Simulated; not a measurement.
The gradient vanishes at this geometry of B7.

```xyz
7

B      0.0000     0.0000     0.0000
B      1.6243     0.0000     0.0000
B      0.7909     1.4263     0.0000
B     -0.7909     1.4263     0.0000
B     -1.6243     0.0000     0.0000
B     -0.7909    -1.4263     0.0000
B      0.7909    -1.4263     0.0000
```
Charge 0, spin multiplicity 2.

Problem. Minimum or saddle, according to PBE0-D3(BJ)/def2-TZVP, unrestricted as run?

Solution. First-order saddle, 363i cm⁻¹. Harmonic wavenumbers (cm⁻¹): 363i, 320, 327, 420, 508, 727, 731, 777, 797, 818, 906, 1108 (the lowest ones). The lowest imaginary mode moves mainly B1. Stepping along it and relaxing lowers the energy by 40.41 kJ/mol: the network is kept, and the end is three-dimensional, 12 bonds (6 B with 3 neighbours, 1 B with 6 neighbours) (the central atom has left the plane of the ring; sorted bond angles differ from the planar ones by up to 49°), and the point group is then C2v (first-order saddle, 452i cm⁻¹). Further pushes lead 9.95 kJ/mol lower still, to a minimum (network as at the start; three-dimensional, 12 bonds (6 B with 3 neighbours, 1 B with 6 neighbours); C2v). The finite-difference Hessian keeps the D3 coordination weights fixed. At the final point <S²> = 0.78. The multiplicity was held at 2; other spin states were not compared, and one may lie lower.
